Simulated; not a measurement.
Species: Mn11+. Configuration: [Ne] 3s2 3p2. Method: non-relativistic Kohn-Sham, r2SCAN, spin-unpolarised, spherical densities, point nucleus; meta-GGA in the generalised Kohn-Sham scheme; computed with a radial shooting solver on a logarithmic mesh with Libxc functionals.

Unscreened Slater integrals over Kohn-Sham orbitals (hartree).

F0(3p,3p): 1.2015
F2(3p,3p): 0.61326
F0(3p,3s): 1.1984
G1(3p,3s): 0.79606
F0(3p,2p): 1.6004
F2(3p,2p): 0.36578
G0(3p,2p): 0.14694
G2(3p,2p): 0.15642
F0(3p,2s): 1.5615
G1(3p,2s): 0.11413
F0(3s,3s): 1.1971
F0(3s,2p): 1.5723
G1(3s,2p): 0.14766
F0(3s,2s): 1.5443
G0(3s,2s): 0.11765
F0(2p,2p): 3.7148
F2(2p,2p): 1.7547
F0(2p,2s): 3.4230
G1(2p,2s): 1.9755
F0(2s,2s): 3.2345

Derived for the open shells (J is the average intra-shell exchange parameter used in DFT+U). 3p: J = F2/5 = 0.1227 hartree; in LS coupling 1D lies 6 F2/25 = 0.1472 hartree above 3P.

Run time: the run behind this took 0.04 s on one thread (processor not recorded).
